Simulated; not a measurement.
Spin polarisation of the 5f7 shell in the americium ion Am2+. Start: [Rn] 5f(up 3.5, down 3.5); electrons of 5f are moved from spin down to spin up, other shells keep equal spins. Method: non-relativistic Kohn-Sham, PBE, spin-polarised, spherical densities, point nucleus; computed with a radial shooting solver on a logarithmic mesh with Libxc functionals. Estimate the energy gained and the exchange splitting at a moment of 7 Bohr magnetons.

Answer. At moment 7 the spin-polarisation energy is -7.235 eV and the 5f exchange splitting 4.148 eV, that is 0.593 eV per Bohr magneton; E = -I m^2/4 would give I = 0.591 eV.

Of two timed runs behind this, the shorter needed 0.36 s of wall time and the longer 0.39 s, on one thread (processor not recorded).
